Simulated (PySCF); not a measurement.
Method: PBE-D3(BJ)/def2-TZVP // B3LYP-D3(BJ)/def2-TZVP (PySCF). Gas-phase values, no solvent. 

Reference species (SMILES): `C[N+]C` (triplet; the order of the spin states depends on the level) (charge +1, multiplicity 3).

```yaml
highest_occupied_spin_orbital: -13.13 eV
```

Changed species: `N#C[N+]C` (lower triplet) (X = cyano, multiplicity 3; the reference has X = methyl, multiplicity 3).

Predict the effect on the highest occupied spin orbital.

the highest occupied spin orbital falls by 1.30 eV, to -14.43 eV.
